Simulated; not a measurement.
The structure below was handed to an optimiser as a first guess. SiHF (intended: SMILES F[SiH]), every atom displaced at random, sigma 0.20 A.

```xyz
3

Si     0.1768    -0.1639     0.5485
H     -0.6371    -0.8819    -0.1819
F      0.4603     1.0458    -0.3666
```
Charge 0, spin multiplicity 1.

Question: Describe the outcome of relaxing it with PBE0-D3(BJ)/def2-TZVP, restricted.

Answer: After 6 energy evaluations the energy has fallen by 0.66 eV and the intended bonds are there. The end point (Cs): minimum.

Final geometry:
```xyz
3

Si     0.2440    -0.1333     0.6439
H     -0.7115    -0.9466    -0.2498
F      0.4675     1.0800    -0.3941
```

Bonds are judged by distance (1.2 times the sum of covalent radii, 1.32 for bridging hydrogen, 1.5 where pieces are held stiffly; atoms across a flat four-ring of two O, N, S or halogen bridges, and doubly bridged s-block atoms, are not joined).
